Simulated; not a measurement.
Task: Th12+, configuration [Xe] 4f14 5d10. Method: Dirac Kohn-Sham, PBEsol, spin-unpolarised, spherical densities, finite nucleus; Fermi nuclear charge, rms radius 5.7848 fm; computed with a radial shooting solver on a logarithmic mesh with Libxc functionals.

Spin-orbit splittings of the eigenvalues, e(l+1/2) - e(l-1/2), with zeta = 2 splitting/(2l+1) and mean radii in bohr:

shell  occ.  splitting (eV)  zeta (eV)  <r> j=l-1/2  <r> j=l+1/2
2p        6            3431       2287      0.04746      0.05742
3p        6           785.8      523.9       0.1430       0.1610
3d       10           161.4      64.55       0.1390       0.1443
4p        6           202.9      135.2       0.3302       0.3662
4d       10           37.58      15.03       0.3640       0.3749
4f       14               ?          ?       0.3667       0.3722
5p        6           47.65      31.77       0.7224       0.7967
5d       10           7.383      2.953       0.8832       0.9066

Estimate the 4f splitting.

Result: 9.603 eV (zeta = 2.744 eV).

Cost: the run behind this took 0.12 s (wall time) on one thread (processor not recorded).
